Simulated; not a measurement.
The radium ion Ra2+ inside a hard spherical wall (all orbitals vanish at R), configuration held at [Rn] and not refilled when levels cross. All-electron calculation, scalar-relativistic Kohn-Sham, PBEsol, spin-unpolarised, spherical densities, finite nucleus; Fermi nuclear charge, rms radius 5.7211 fm. Program: a radial shooting solver on a logarithmic mesh with Libxc functionals. Eigenvalues in eV, with the zero of energy where the potential of the charges vanishes at infinity; a dash marks a level that is unbound or too diffuse for the functional's potential to be trusted. A positive occupied level is held by the wall or, in an anion where self-interaction has pushed it up, behind a barrier. The pressure on the wall is -dE/dV.

R (bohr)  E (hartree)  kinetic (hartree)    e(5p)    e(5d)    e(6s)    e(6p)  e(7s, empty)  e(6d, empty)  pressure (GPa)
free      -24956.0867          28816.935  -172.01  -81.602  -47.276  -28.705       -12.461       -11.617               0
15        -24956.0867          28816.935  -172.01  -81.602  -47.276  -28.705       -12.461       -11.617        < 0.0001
8         -24956.0867          28816.935  -172.01  -81.601  -47.275  -28.704       -12.352       -11.580         0.00118
6         -24956.0849          28816.959  -171.95  -81.539  -47.223  -28.651       -11.149       -11.124           0.286
4         -24955.9034          28818.398  -169.40  -79.088  -45.239  -26.328         2.073        -5.226            59.2
3.5       -24955.5349          28820.718  -166.29  -76.137  -42.727  -23.068        15.174         0.998             231
3         -24954.4203          28826.709  -160.05  -70.297  -37.065  -15.367        41.860        14.152             965
2.5       -24950.8682          28843.295  -147.52  -58.640  -22.850    4.072        99.677        44.027            4590
2         -24938.0787          28896.176  -120.27  -32.008   20.019   60.309        239.24        120.18           27700

Cost: 9 timed runs behind this took 0.14 to 0.16 s of wall time each (median 0.14 s), on one thread (processor not recorded).
